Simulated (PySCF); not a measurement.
In(Me)2(PH2) (C2H8InP), SMILES [CH3][In]([CH3])[PH2].

The structure is a stationary point at B3LYP-D3(BJ)/def2-SVP. The structure was generated by enumeration; whether it is a known compound was not checked. The def2 effective core potentials stand for the cores of In; spin–orbit coupling is left out. Other conformers were not sampled.

Two levels are set side by side: TDA-PBE/def2-SVPD (PySCF) and TDA-PBE0/def2-SVPD (PySCF). Vertical, same geometry. The lowest singlet is HOMO→LUMO 94 % with PBE and HOMO→LUMO 94 % with the other functional; states are paired by order. Differences are taken from unrounded values.

| quantity | TDA-PBE0 |
|---|---|
| lowest singlet excitation (eV) | 4.32 |
| lowest triplet excitation (TDA) (eV) | 3.82 |
| first bright state (f over 0.05) (eV) | 5.26 |
| its oscillator strength | 0.16 |

What does TDA-PBE give, and how far is it from TDA-PBE0? (Estimate from the structure and the level; the computed values follow.)


```
quantity                               TDA-PBE  TDA-PBE minus TDA-PBE0
-------------------------------------  -------  ----------------------
lowest singlet excitation (eV)            3.94                   -0.37
lowest triplet excitation (TDA) (eV)      3.50                   -0.32
first bright state (f over 0.05) (eV)     4.76                   -0.51
its oscillator strength                   0.11                   -0.05
```

A lower first singlet is the usual sign of a functional without exact exchange. Differences between two approximate levels are no errors against the true value.

Rough cost on one machine, each run with all the roots and properties that it gave: TDA-PBE0 against TDA-PBE within a factor of 2.
